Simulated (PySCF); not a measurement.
## How methods differ on the excitation energy of At

At [Xe] 4f14 5d10 6s2 6p5 (2P) → At [Xe] 4f14 5d10 6s1 6p5 7s1 (4P), as a difference of total energies. Computed with PySCF 2.14 in aug-cc-pVQZ-PP with ECP60MDF, with a scalar-relativistic core potential. Correlated levels: valence: 5s2 5p6 5d10 frozen. The calculations carry no spin-orbit coupling.

| method | excitation energy (eV) |
| --- | --- |
| UHF | 19.823 |
| LDA | 19.620 |
| PBE | 19.325 |
| PBE0 | 19.692 |
| r2SCAN | 19.690 |
| B3LYP | 19.671 |
| TPSS | 19.526 |
| BP86 | 19.399 |
| r2SCANh | 19.781 |
| MP2 (valence) | 19.377 |
| SCS-MP2 (valence) | 19.376 |

How much does correlation contribute at MP2 (valence)?

19.377 − (19.823) = -0.446 eV, measured against UHF.

The upper state lies above the first ionisation limit, where it may autoionise and the basis confines it. A Rydberg-like electron needs more diffuse functions than a valence basis has.

The promoted electron is Rydberg-like, and one or two diffuse shells describe it only roughly, which tends to raise the upper state.
